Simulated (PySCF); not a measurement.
CH₃Cl, charge +1, doublet, geometry from GFN2-xTB (a state made from the parent by changing its charge; the spin is typed, not shown lowest).

Here is a job for PySCF.
```python
from pyscf import gto, scf, cc

mol = gto.Mole()
mol.atom = '''
    C    -0.00131604    0.04523262   -1.08238306
    Cl    0.00077875   -0.02676598    0.64048998
    H    -0.03211593    1.09416315   -1.42147319
    H     0.90873300   -0.42897516   -1.48626886
    H    -0.88195964   -0.48156210   -1.48628921
'''
mol.basis = '6-31g'
mol.charge = 1
mol.spin = 1
mol.verbose = 4
mol.build()

mf = scf.UHF(mol)
mf.kernel()

mycc = cc.CCSD(mf, frozen=6)
mycc.kernel()
print('E(CCSD) = %.10f' % mycc.e_tot)
```

Question: What does this run give for the nuclear repulsion energy, SCF-reference HOMO energy, SCF-reference <S^2>, number of basis functions, SCF-reference Mulliken (on the basis functions themselves) charges in atom order, coupled-cluster correlation energy (without the perturbative part)?

Answer: 
```json
{
 "nuclear_repulsion_energy": "52.3232 Eh",
 "SCF-reference HOMO energy": "-20.36 eV",
 "SCF-reference <S^2>": "0.754",
 "number_of_basis_functions": "28",
 "SCF-reference Mulliken (on the basis functions themselves) charges in atom order": "C1 -0.78, Cl2 0.76, H3 0.34, H4 0.35, H5 0.33",
 "coupled-cluster correlation energy (without the perturbative part)": "-0.1438 Eh"
}
```

These values belong to the state on which the SCF converged, which isn't shown to be the lowest.
